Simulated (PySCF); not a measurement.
C4H4N, charge -1, singlet, at a GFN2-xTB geometry (a state made from the parent by changing its charge); PySCF with HF/6-31G, TDA.

The PySCF input:
```python
from pyscf import gto, scf, tdscf

mol = gto.Mole()
mol.atom = '''
    C     0.274514    1.101906    0.290026
    C     1.127797    0.097396   -0.129268
    N     0.473524   -1.054940   -0.381024
    C    -0.820774   -0.781397   -0.117780
    C    -1.004757    0.524963    0.297568
    H     0.538253    2.120371    0.556685
    H     2.204528    0.155130   -0.263194
    H    -1.578065   -1.550794   -0.240893
    H    -1.940071    1.002664    0.571296
'''
mol.basis = '6-31g'
mol.charge = -1
mol.spin = 0
mol.verbose = 4
mol.build()

mf = scf.RHF(mol)
mf.kernel()
td = mf.TDA()
td.nstates = 5
td.kernel()
td.analyze()
```

What the program printed (banner, timings and long lists left out):

```
PySCF version 2.14.0

[INPUT] verbose = 4
[INPUT] num. atoms = 9
[INPUT] num. electrons = 36
[INPUT] charge = -1
[INPUT] spin (= nelec alpha-beta = 2S) = 0
[INPUT] symmetry False subgroup None
[INPUT] Mole.unit = angstrom
[INPUT] Symbol           X                Y                Z      unit          X                Y                Z       unit  Magmom
[INPUT]  1 C      0.274514000000   1.101906000000   0.290026000000 AA    0.518756277359   2.082300555015   0.548069709003 Bohr   0.0
[INPUT]  2 C      1.127797000000   0.097396000000  -0.129268000000 AA    2.131227454106   0.184051765628  -0.244281116670 Bohr   0.0
[INPUT]  3 N      0.473524000000  -1.054940000000  -0.381024000000 AA    0.894830673409  -1.993547677849  -0.720031006886 Bohr   0.0
[INPUT]  4 C     -0.820774000000  -0.781397000000  -0.117780000000 AA   -1.551038070164  -1.476626324557  -0.222571942951 Bohr   0.0
[INPUT]  5 C     -1.004757000000   0.524963000000   0.297568000000 AA   -1.898715551740   0.992036295530   0.562322023435 Bohr   0.0
[INPUT]  6 H      0.538253000000   2.120371000000   0.556685000000 AA    1.017150755726   4.006920472470   1.051982187654 Bohr   0.0
[INPUT]  7 H      2.204528000000   0.155130000000  -0.263194000000 AA    4.165954153935   0.293153213704  -0.497364577629 Bohr   0.0
[INPUT]  8 H     -1.578065000000  -1.550794000000  -0.240893000000 AA   -2.982110656762  -2.930575935619  -0.455221795325 Bohr   0.0
[INPUT]  9 H     -1.940071000000   1.002664000000   0.571296000000 AA   -3.666202852211   1.894760354961   1.079592976060 Bohr   0.0

nuclear repulsion = 152.622877536802
number of shells = 33
number of NR pGTOs = 126
number of NR cGTOs = 53
basis = 6-31g
ecp = {}

******** <class 'pyscf.scf.hf.RHF'> ********
method = RHF
initial guess = minao
damping factor = 0
level_shift factor = 0
DIIS = <class 'pyscf.scf.diis.CDIIS'>
diis_start_cycle = 1
diis_space = 8
diis_damp = 0
SCF conv_tol = 1e-09
SCF conv_tol_grad = None
SCF max_cycles = 50
direct_scf = True
direct_scf_tol = 1e-13
Set gradient conv threshold to 3.16228e-05
Initial guess from minao.
init E= -209.62253794652
  HOMO = -0.172185095369231  LUMO = 0.127759809561831  gap/eV = 8.16192
cycle= 1 E= -208.058316535515  delta_E= 1.56  |g|= 0.379  |ddm|= 3.05
  HOMO = -0.052934651553818  LUMO = 0.44644729840459  gap/eV = 13.58888
cycle= 2 E= -208.103674049843  delta_E= -0.0454  |g|= 0.179  |ddm|= 0.729
  HOMO = -0.0677423202480267  LUMO = 0.451336275453895  gap/eV = 14.12485
cycle= 3 E= -208.111054267143  delta_E= -0.00738  |g|= 0.062  |ddm|= 0.299
  HOMO = -0.0707496821090525  LUMO = 0.451448362615254  gap/eV = 14.20973
cycle= 4 E= -208.112334932481  delta_E= -0.00128  |g|= 0.0156  |ddm|= 0.119
  HOMO = -0.0685524075716488  LUMO = 0.452789773948675  gap/eV = 14.18644
cycle= 5 E= -208.112421845643  delta_E= -8.69e-05  |g|= 0.00469  |ddm|= 0.0305
  HOMO = -0.0685178409855269  LUMO = 0.452425967766046  gap/eV = 14.17560
cycle= 6 E= -208.112440778086  delta_E= -1.89e-05  |g|= 0.00212  |ddm|= 0.0146
  HOMO = -0.0688192088360275  LUMO = 0.45244904267659  gap/eV = 14.18443
cycle= 7 E= -208.112444802725  delta_E= -4.02e-06  |g|= 0.000883  |ddm|= 0.00609
  HOMO = -0.0687055396687417  LUMO = 0.452499731950804  gap/eV = 14.18272
cycle= 8 E= -208.112445441082  delta_E= -6.38e-07  |g|= 0.000188  |ddm|= 0.00264
  HOMO = -0.0687302324732109  LUMO = 0.452486855853583  gap/eV = 14.18304
cycle= 9 E= -208.112445477029  delta_E= -3.59e-08  |g|= 4.35e-05  |ddm|= 0.000747
  HOMO = -0.0687311054085535  LUMO = 0.452486734376542  gap/eV = 14.18306
cycle= 10 E= -208.112445478672  delta_E= -1.64e-09  |g|= 8.3e-06  |ddm|= 0.000166
  HOMO = -0.0687308715421286  LUMO = 0.45248664335943  gap/eV = 14.18305
cycle= 11 E= -208.112445478724  delta_E= -5.18e-11  |g|= 1.54e-06  |ddm|= 2.71e-05
  HOMO = -0.0687307963717956  LUMO = 0.452486536367815  gap/eV = 14.18305
Extra cycle  E= -208.112445478725  delta_E= -1.19e-12  |g|= 6.62e-07  |ddm|= 3.48e-06
converged SCF energy = -208.112445478725

******** <class 'pyscf.tdscf.rhf.TDA'> for <class 'pyscf.scf.hf.RHF'> ********
nstates = 5 singlet
deg_eia_thresh = 1.000e-03
wfnsym = None
conv_tol = 1e-05
eigh lindep = 1e-12
eigh level_shift = 0
eigh max_cycle = 100

Excitation energies (eV)
[7.76844084 7.87191061 8.073339   8.16301885 8.53953401]

** Singlet excitation energies and oscillator strengths **
Excited State   1:      7.76844 eV    159.60 nm  f=0.0237
      17 -> 20       -0.39578
      18 -> 21        0.57372
Excited State   2:      7.87191 eV    157.50 nm  f=0.0295
      17 -> 21       -0.41714
      18 -> 20       -0.55697
Excited State   3:      8.07334 eV    153.57 nm  f=0.0000
      17 -> 22        0.13967
      18 -> 19       -0.67781
Excited State   4:      8.16302 eV    151.89 nm  f=0.0194
      16 -> 21        0.69282
Excited State   5:      8.53953 eV    145.19 nm  f=0.0005
      14 -> 19        0.11400
      17 -> 19       -0.60490
      17 -> 23        0.16549
      18 -> 22        0.27039
      18 -> 24       -0.10025

** Transition electric dipole moments (AU) **
state          X           Y           Z        Dip. S.      Osc.
  1        -0.3218     -0.1451      0.0019      0.1246      0.0237
  2         0.1520     -0.3387     -0.1223      0.1528      0.0295
  3        -0.0000      0.0000     -0.0000      0.0000      0.0000
  4        -0.0415      0.0882     -0.2959      0.0971      0.0194
  5        -0.0064      0.0137     -0.0459      0.0023      0.0005

** Transition velocity dipole moments (imaginary part, AU) **
state          X           Y           Z        Dip. S.      Osc.
  1        -0.0060     -0.0027      0.0000      0.0000      0.0001
  2         0.0246     -0.0549     -0.0198      0.0040      0.0092
  3        -0.0000      0.0000      0.0000      0.0000      0.0000
  4        -0.0140      0.0298     -0.1000      0.0111      0.0246
  5         0.0062     -0.0131      0.0440      0.0021      0.0046

** Transition magnetic dipole moments (imaginary part, AU) **
state          X           Y           Z
  1        -0.0266      0.0564     -0.1893
  2         0.0000     -0.0000     -0.0000
  3         0.1429     -0.3183     -0.1150
  4        -1.5020     -0.6774      0.0089
  5        -0.1637     -0.0738      0.0010
```
